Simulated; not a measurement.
Reactions of C3H5ClOS (`COC(=S)CCl`).

Computed with an electronic-structure code on PBE0-D4/def2-TZVP structures; ΔE is electronic, products minus reactants. CBS: MP2 limit from def2 TZ/QZ plus the TZ coupled-cluster correction, frozen cores. This one scheme is used for every species, atoms too. For atomizations the MP2-based limit and the directly extrapolated one differ by several kJ/mol either way, and by 10 to 25 for some Ge, Se and Sn compounds, so smaller differences from it don't rank the levels. No spin–orbit coupling; open shells (•) take unrestricted orbitals. Spin–orbit coupling would lower the free atoms: a little for C, Cl, O, S. Elements past krypton have def2 core potentials. Bonds to Ge, Te are less sure, by a few kJ/mol each and by 10 to 20 or more in all where they break to atoms, as the def2 sets lack core-valence functions. Scalar relativity is left out up to krypton. One conformer a species, not always the lowest.

```csv
reaction,MP2/CBS(def2) (kJ/mol)
`COC(=S)CCl` → `CSC(=O)CCl`,-86
`COC(=S)CCl` + `[SiH3][GeH3]` → `ClC[SiH2][GeH3]` + `COC=S`,-24
`COC(=S)CCl` → 3 C• + Cl• + 5 H• + O• + S•,4275
`COC(=S)CCl` + H₂Te → `ClC[TeH]` + `COC=S`,7
`COC(=S)CCl` + CH₃SH → `COC(=S)SC` + `CCl`,-42
`COC(=S)CCl` → `OC/C=C(/S)Cl`,7
`COC(=S)CCl` + H₂ → `COC=S` + `CCl`,-45
`COC(=S)CCl` + CH₄ → `CC(=S)CCl` + CH₃OH,3
```

**Question.** Give the CCSD(T)/CBS values in the same order. (Best estimate.)

**Answer.** Computed: -84, -26, 4164, 9, -34, 7, -54, 3 kJ/mol.

Largest T1 diagnostic: 0.017, for `COC=S`.

Wall-clock times of runs on species here (2 to 12 atoms): PBE0-D4/def2-TZVP relaxation (15 runs), 0.15 to 60 s each on 2 to 4 threads, plus one NVIDIA H100 GPU for one of the runs; PBE0-D4/def2-TZVP vibrational analysis (12 runs), 0.15 s to 4.5 min each on 2 to 4 threads. They ran on various AMD EPYC, Arm Neoverse and Intel Xeon processors (where recorded). Some hosts and some GPUs were shared with other jobs. The program was a development build.
